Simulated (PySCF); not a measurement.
# Substituent effects on chemical shifts

Parent skeleton `[GeH3:1][GeH2:2][GeH3:3]`; one hydrogen on atom 1 is replaced by X. Hydrogens on one atom are averaged.

- geometry from PBE0-D3(BJ)/def2-SVP
- σ from GIAO-PBE0/pcSseg-1
- code: PySCF 2.14
- gas phase, averaged over atoms made equivalent by symmetry, fast rotation or ring inversion, relativity neglected, one computed conformer

Referencing at the same level of theory: 73Ge vs GeMe4; 1H vs TMS.

Parent (X = H): Ge1 -319.2, Ge2 -337.4, Ge3 -319.2, H(Ge1) 3.70, H(Ge2) 3.58, H(Ge3) 3.70 ppm. Effects are Δδ = δ(X) − δ(H), positive for deshielding.

Known members:
| X | Ge1 | Ge2 | Ge3 | H(Ge1) | H(Ge2) | H(Ge3) |
| --- | --- | --- | --- | --- | --- | --- |
| CN | +51.7 | +6.9 | -4.1 | +0.72 | +0.12 | +0.21 |
| tBu | +161.0 | -14.6 | +1.1 | +0.30 | -0.08 | +0.06 |

Four more derivatives gave (Δδ, ppm):
```
compound     Ge1    Ge2   Ge3  H(Ge1)  H(Ge2)  H(Ge3)
       1  +124.0  -18.3  +7.6   +0.30   +0.03   +0.07
       2  +119.6   -7.0  +8.2   +0.49   -0.06   -0.07
       3  +112.2   -2.0  +5.1   +0.73   +0.09   +0.13
       4  +270.0   -3.7  +4.4   +1.83   +0.00   +0.13
```

**Question.** Their substituents are C2F5, CH2OCH3, OSiMe3, cBu. Which is which?

**Answer.** 1: X = cBu ([GeH3][GeH2][GeH2][CH]1CCC1); 2: X = CH2OCH3 (CO[CH2][GeH2][GeH2][GeH3]); 3: X = C2F5 (FC(F)(F)[C](F)(F)[GeH2][GeH2][GeH3]); 4: X = OSiMe3 (C[Si](C)(C)[O][GeH2][GeH2][GeH3]).

Run times: 7 timed runs behind this (PBE0/pcSseg-1 NMR shielding; inputs of 11 to 24 atoms) took 26 s to 3.4 min of wall time each (median 84 s), on one thread of various Arm Neoverse processors. The hosts were shared, so the times are rough.
